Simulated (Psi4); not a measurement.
H₂Ga, doublet, geometry from GFN2-xTB (such geometries of metal compounds can be far from the true shape) (the spin is typed, not shown lowest).

Psi4 was given this input:
```
memory 2 GB

molecule {
0 2
Ga    0.05144791    0.01309187    0.03530349
H    -0.52007380   -1.67523193   -0.40542734
H    -1.07481131    1.26938408   -0.68898100
}

set {
  basis 6-31g**
  reference uks
}

energy('wb97x')
print_variables()
```

Q: Estimate the <S^2> that Psi4 with WB97X/6-31G** returns for this input.

A: 0.760

Q: What is the computed nuclear repulsion energy (WB97X/6-31G**)?

A: 18.0445 Eh

Q: Give the total energy at the level WB97X/6-31G**.

A: -1925.6596 Eh

These values belong to the state on which the SCF converged, which isn't shown to be the lowest.
